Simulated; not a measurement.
Values are calculated unless marked as measured or tabulated.
Lu+, configuration [Xe] 4f14 6s2 (the NIST ground configuration).

Level of theory: non-relativistic Kohn-Sham, PBE, spin-polarised, spherical densities, point nucleus; relativity is left out, which matters for an element this heavy (a radial shooting solver on a logarithmic mesh with Libxc functionals).

Energy parts (hartree):
part                       energy
total                 -13855.3554
kinetic                13851.5960
electron-nucleus      -32972.1722
Hartree                 5551.3173
exchange-correlation    -286.0965

Orbitals (lengths in bohr, moments of r in powers of bohr; <r^-3> diverges for s and p1/2; r(90%) holds 90 % of the orbital's charge):
1s: occ. 2; eigenvalue (hartree) -2148.914; r(90%) 0.0379; <r> 0.02134; <r^4> 9.347e-07
2s: occ. 2; eigenvalue (hartree) -349.9540; r(90%) 0.139; <r> 0.09036; <r^4> 0.0001539
2p: occ. 6; eigenvalue (hartree) -334.7701; r(90%) 0.124; <r> 0.07649; <r^-3> 12450; <r^4> 0.00009719
3s: occ. 2; eigenvalue (hartree) -78.86188; r(90%) 0.336; <r> 0.2305; <r^4> 0.005464
3p: occ. 6; eigenvalue (hartree) -71.90361; r(90%) 0.328; <r> 0.2204; <r^-3> 2628; <r^4> 0.004909
3d: occ. 10; eigenvalue (hartree) -58.93854; r(90%) 0.300; <r> 0.1939; <r^-3> 459.7; <r^4> 0.003391
4s: occ. 2; eigenvalue (hartree) -15.46685; r(90%) 0.742; <r> 0.5174; <r^4> 0.1325
4p: occ. 6; eigenvalue (hartree) -12.61838; r(90%) 0.766; <r> 0.5267; <r^-3> 586.2; <r^4> 0.1488
4d: occ. 10; eigenvalue (hartree) -7.46331; r(90%) 0.826; <r> 0.5501; <r^-3> 87.48; <r^4> 0.2007
5s: occ. 2; eigenvalue (hartree) -2.20897; r(90%) 1.84; <r> 1.275; <r^4> 4.980
5p: occ. 6; eigenvalue (hartree) -1.44144; r(90%) 2.10; <r> 1.432; <r^-3> 74.20; <r^4> 8.471
4f: occ. 14; eigenvalue (hartree) -0.90372; r(90%) 1.18; <r> 0.6908; <r^-3> 14.74; <r^4> 1.054
6s: occ. 2; eigenvalue (hartree) -0.37969; r(90%) 5.05; <r> 3.495; <r^4> 278.4

The highest occupied level is 6s at -10.332 eV. The density falls to 0.001 e/bohr^3 at r = 4.80 bohr. The electron density at the nucleus is 2.558e+05 e/bohr^3.

Run time: the run behind this took 0.42 s of wall time on one thread (processor not recorded).
